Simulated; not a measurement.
Reactions of C₂H₂F₂OTi (`C#[C][Ti]([OH])([F])[F]`).

Program: an electronic-structure code. Geometries: PBE0-D4/def2-TZVP. ΔE: electronic, gas phase. CCSD(T)/CBS is the MP2 limit (def2-TZVPP, def2-QZVPP) plus CCSD(T) − MP2 in def2-TZVPP, frozen cores. This one scheme is used for every species. def2 core potentials past Kr. For Br, In, Se, Ti outer-core shells are correlated without core-valence functions, which leaves a few kJ/mol of doubt a bond. Scalar relativity is left out up to krypton. One conformer a species, not always the lowest.

```json
{"reaction": "`C#[C][Ti]([OH])([F])[F]` + H₂O → `[OH][Ti]([OH])([F])[F]` + `C#C`", "CCSD/CBS(def2) (eV)": "-0.98", "CCSD(T)/CBS(def2) (eV)": "-0.95"}
{"reaction": "`C#[C][Ti]([OH])([F])[F]` + HCl → `C#[C][Ti]([F])([F])[Cl]` + H₂O", "CCSD/CBS(def2) (eV)": "-0.15", "CCSD(T)/CBS(def2) (eV)": "-0.20"}
{"reaction": "`C#[C][Ti]([OH])([F])[F]` + `C[Se][In]([F])[F]` → `C[Se][Ti]([OH])([F])[F]` + `C#[C][In]([F])[F]`", "CCSD/CBS(def2) (eV)": "0.17", "CCSD(T)/CBS(def2) (eV)": "0.11"}
{"reaction": "`C#[C][Ti]([OH])([F])[F]` + H–F → `C#[C][Ti]([F])([F])[F]` + H₂O", "CCSD/CBS(def2) (eV)": "-0.35", "CCSD(T)/CBS(def2) (eV)": "-0.34"}
{"reaction": "`C#[C][Ti]([OH])([F])[F]` + HBr → `[OH][Ti]([F])([F])[Br]` + `C#C`", "CCSD/CBS(def2) (eV)": "-1.25", "CCSD(T)/CBS(def2) (eV)": "-1.27"}
{"reaction": "`C#[C][Ti]([OH])([F])[F]` + CH₃OH → `C[O][Ti]([OH])([F])[F]` + `C#C`", "CCSD/CBS(def2) (eV)": "-1.19", "CCSD(T)/CBS(def2) (eV)": "-1.19"}
{"reaction": "`C#[C][Ti]([OH])([F])[F]` + H₂Se → `[OH][Ti]([F])([F])[SeH]` + `C#C`", "CCSD/CBS(def2) (eV)": "-0.72", "CCSD(T)/CBS(def2) (eV)": "-0.77"}
{"reaction": "`C#[C][Ti]([OH])([F])[F]` + NH₃ → `[NH2][Ti]([OH])([F])[F]` + `C#C`", "CCSD/CBS(def2) (eV)": "-0.47", "CCSD(T)/CBS(def2) (eV)": "-0.44"}
```

Largest T1 diagnostic: 0.024, for `[NH2][Ti]([OH])([F])[F]`.

Wall times of runs on species here (2 to 10 atoms): PBE0-D4/def2-TZVPP single point (19 runs), 0.15 to 6 s each on 2 to 4 threads, plus one NVIDIA H100 GPU for 2 of the runs; PBE0-D4/def2-TZVP vibrational analysis (16 runs), 0.8 s to 2.2 min each on 2 to 4 threads, plus one NVIDIA H100 GPU for one of the runs. They ran on various AMD EPYC, Arm Neoverse and Intel Xeon processors (where recorded). Some hosts and some GPUs were shared, so the times are rough. The program was a development build.
